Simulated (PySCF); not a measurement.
Species: Cu(PH3)(CF3), CH3CuF3P (singlet state).
SMILES: `F[C](F)(F)[Cu]<-[PH3]`

The closed-shell ground state was solved at several levels (PySCF, density fitting, gas phase, non-relativistic). Geometry: PBE0-D3(BJ)/def2-SVP; no solvent, vibrations or thermal averaging.

```csv
level,basis functions,HOMO (eV),LUMO (eV),gap (eV),dipole (D)
B3LYP/pcSseg-1 (pcSseg-2 on Cu),180,-6.38,-1.09,5.29,8.63
CAM-B3LYP/def2-SVPD,171,-8.14,-0.28,7.86,9.12
PBE0/pcSseg-1 (pcSseg-2 on Cu),180,-6.54,-0.87,5.67,8.79
```

Estimate the row for PBE/pcSseg-1 (pcSseg-2 on Cu), a basis of 180 functions; the other rows only guide the guess.

HOMO -5.27 eV, LUMO -1.70 eV, gap 3.57 eV, dipole 8.02 D.

Over all these levels, which gives the widest orbital gap and which the narrowest?

CAM-B3LYP/def2-SVPD (range-separated hybrid) has the widest, 7.86 eV, and PBE/pcSseg-1 (pcSseg-2 on Cu) (GGA) the narrowest, 3.57 eV. Functional and basis both differ between the two, so the spread mixes both effects.

In the pcSseg-1 (pcSseg-2 on Cu) basis, how does the gap go with the fixed share of exact exchange?

PBE (0 %) 3.57 eV; B3LYP (20 %) 5.29 eV; PBE0 (25 %) 5.67 eV. Each rise in the share widens the gap here.

How far do the dipole and the HOMO energy spread over the levels?

The dipole runs from 8.02 to 9.12 D (mean 8.64 D) and the HOMO from -8.14 to -5.27 eV.

Wall time of the runs with 9 atoms in the input: B3LYP/pcSseg-1 Cu:pcSseg-2 NMR shielding, 24 s; PBE0/pcSseg-1 Cu:pcSseg-2 NMR shielding, 40 s; PBE/pcSseg-1 Cu:pcSseg-2 NMR shielding, 41 s; TDDFT CAM-B3LYP/def2-SVPD, 48 s. They ran on one thread of Intel Xeon Platinum 8259CL. Each time covers all that its run computed. The hosts were shared, so the times are rough.
